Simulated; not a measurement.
The same atomization along the group F, Cl, Br, I.

Gas-phase electronic energies from the program, PBE0-D4/def2-TZVP geometries. CBS: MP2 limit from def2 TZ/QZ plus the TZ coupled-cluster correction, frozen cores. This one scheme is used for every species, atoms too. For atomizations the MP2-based limit and the directly extrapolated one differ by several kJ/mol either way, and by 10 to 25 for some Ge, Se and Sn compounds, so smaller differences from it don't rank the levels. DFT in def2-TZVPP. Open shells (•) are unrestricted, without spin–orbit coupling. Spin–orbit coupling would lower the free atoms: a little for C, Cl, F, Si; clearly for Br; strongly for I. def2 core potentials past Kr. Bonds to Br, I are less sure, by a few kJ/mol each and by 10 to 20 or more in all where they break to atoms, as the def2 sets lack core-valence functions. Scalar relativity is left out up to krypton.

```
                                reaction  PBE0-D4 (kJ/mol)  CCSD(T)/CBS(def2) (kJ/mol)
  `CC(F)[SiH3]` → F• + 2 C• + 7 H• + Si•              3863                        3873
`CC([SiH3])Cl` → Cl• + 2 C• + 7 H• + Si•              3763                        3765
`CC([SiH3])Br` → Br• + 2 C• + 7 H• + Si•              3718                        3728
  `CC([SiH3])I` → I• + 2 C• + 7 H• + Si•              3671                        3687
```

Largest T1 diagnostic: 0.012, for Si•.

Wall times of runs on species here (11 atoms): PBE0-D4/def2-TZVPP single point (4 runs), 2.7 to 4.8 s each; PBE0-D4/def2-TZVP relaxation (4 runs), 17 to 29 s each; PBE0-D4/def2-TZVP vibrational analysis (3 runs), 2.1 to 3.2 min each; CCSD(T)/def2-TZVPP single point (4 runs), 97 s to 7.9 min each. They ran on 2 to 4 threads of Arm Neoverse V1 or Intel Xeon Platinum 8488C. The hosts were shared with other jobs. The program was a development build.
